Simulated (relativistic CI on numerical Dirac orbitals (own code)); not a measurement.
**Inner-shell lines of Pm XLI**

These numbers are calculated, not measured: Dirac-Coulomb-Breit CI, KLI orbitals optimised for each configuration, model QED (radiative potential, 1s self-energy scaled to tabulated hydrogen-like ionisation energies), valence Slater integrals scaled by 0.9 (own radial code, finite nucleus).

CI space (outside the closed core 1s2 2s2 3s2 3p6): 2p6 3d3, 2p5 3d4, 2p5 3d3 4s. Levels of other configurations are missing.

The table holds the strongest lines. The upper levels have an inner-shell vacancy. Auger decay, open to those above the ionisation limit, is not computed, and radiative decays to configurations outside the model are missing too. Absolute energies can be off by a few tenths of a per cent, and at this charge the scaling can make term splittings too narrow, so close lines can change order. LS names give the leading component, which can be well under half, for lower levels too. Brackets number the levels in order of energy.

| E (eV) | Upper | Lower | A (s⁻¹) | gA (s⁻¹) |
| --- | --- | --- | --- | --- |
| 5654.3 | 2p5 3d4 2G°_9/2 [130] | 2p6 3d3 2G_9/2 [17] | 6.38e+14 | 6.38e+15 |
| 5655.7 | 2p5 3d4 2F°_7/2 [117] | 2p6 3d3 2F_7/2 [15] | 4.55e+14 | 3.64e+15 |
| 5655.8 | 2p5 3d4 4G°_5/2 [38] | 2p6 3d3 4F_3/2 [1] | 6.67e+14 | 4.00e+15 |
| 5656.0 | 2p5 3d4 2D°_5/2 [134] | 2p6 3d3 2D_5/2 [19] | 6.73e+14 | 4.04e+15 |
| 5657.1 | 2p5 3d4 2H°_11/2 [110] | 2p6 3d3 2H_11/2 [12] | 8.30e+14 | 9.96e+15 |
| 5659.6 | 2p5 3d4 2G°_7/2 [77] | 2p6 3d3 2G_7/2 [4] | 8.16e+14 | 6.53e+15 |
| 5659.8 | 2p5 3d4 2H°_9/2 [106] | 2p6 3d3 4F_9/2 [9] | 7.48e+14 | 7.48e+15 |
| 5660.5 | 2p5 3d4 2H°_9/2 [80] | 2p6 3d3 2G_9/2 [5] | 8.60e+14 | 8.60e+15 |
| 5661.8 | 2p5 3d4 2F°_5/2 [82] | 2p6 3d3 2G_7/2 [4] | 7.87e+14 | 4.72e+15 |
| 5662.8 | 2p5 3d4 2F°_5/2 [119] | 2p6 3d3 2D_5/2 [13] | 7.55e+14 | 4.53e+15 |
| 5663.1 | 2p5 3d4 4D°_5/2 [108] | 2p6 3d3 4F_7/2 [8] | 5.93e+14 | 3.56e+15 |
| 5665.8 | 2p5 3d4 2G°_7/2 [114] | 2p6 3d3 4F_9/2 [9] | 6.78e+14 | 5.42e+15 |
| 5668.6 | 2p5 3d4 2G°_9/2 [123] | 2p6 3d3 2H_11/2 [12] | 9.61e+14 | 9.61e+15 |
| 5669.9 | 2p5 3d4 2F°_7/2 [133] | 2p6 3d3 2G_9/2 [17] | 1.01e+15 | 8.06e+15 |
| 6173.0 | 2p5 3d4 2H°_9/2 [141] | 2p6 3d3 2G_9/2 [5] | 3.67e+14 | 3.67e+15 |
| 6181.4 | 2p5 3d4 4F°_9/2 [180] | 2p6 3d3 2G_9/2 [17] | 4.45e+14 | 4.45e+15 |
| 6182.1 | 2p5 3d4 2H°_11/2 [162] | 2p6 3d3 2H_11/2 [12] | 6.38e+14 | 7.66e+15 |
| 6184.2 | 2p5 3d4 2H°_11/2 [182] | 2p6 3d3 2G_9/2 [17] | 5.43e+14 | 6.51e+15 |
| 6185.5 | 2p5 3d4 2G°_7/2 [158] | 2p6 3d3 4F_9/2 [9] | 4.72e+14 | 3.77e+15 |
| 6187.7 | 2p5 3d4 2F°_7/2 [144] | 2p6 3d3 2G_9/2 [5] | 5.63e+14 | 4.50e+15 |

Cost: the run behind this took 0.49 s of wall time on one thread (processor not recorded).
